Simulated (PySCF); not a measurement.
## How methods differ on the ionisation energy of Sg¹⁰¹⁺

Sg¹⁰¹⁺ [He] 2s2 2p1 (2P) → Sg¹⁰²⁺ [He] 2s2 (1S), as a difference of total energies. All numbers are calculated (PySCF 2.14, no relativity, point nucleus, in an uncontracted even-tempered set (15 s from 100 bohr⁻², ratio 2.5; 9 p from 130 bohr⁻², ratio 2.5; 5 d from 480 bohr⁻², ratio 2.7; 4 f from 710 bohr⁻², ratio 2.7)). Correlated levels: nothing frozen; virtual orbitals above 40 to 60 times the deepest correlated orbital energy dropped. The calculations carry no spin-orbit coupling.

| method | ionisation energy (eV) |
| --- | --- |
| UHF | 36040.2 |
| MP2 (all electrons) | 36034.6 |
| SCS-MP2 (all electrons) | 36033.2 |
| CCSD (all electrons) | 36027.6 |
| CCSD(T) (all electrons) | 36027.6 |

Question: How much does correlation contribute at CCSD(T) (all electrons)?

Answer: 36027.6 − (36040.2) = -12.6 eV, measured against UHF.

A first-order spin-orbit estimate (lowest level to lowest level, LS coupling) adds 2513.0 eV.

The gap to the reference is mostly relativistic.

First order in ζ underestimates the shift of j = l − 1/2 levels at high Z.

For comparison: 45700 ± 500 eV (theoretical estimate listed by NIST; NIST Atomic Spectra Database, ionization energies).
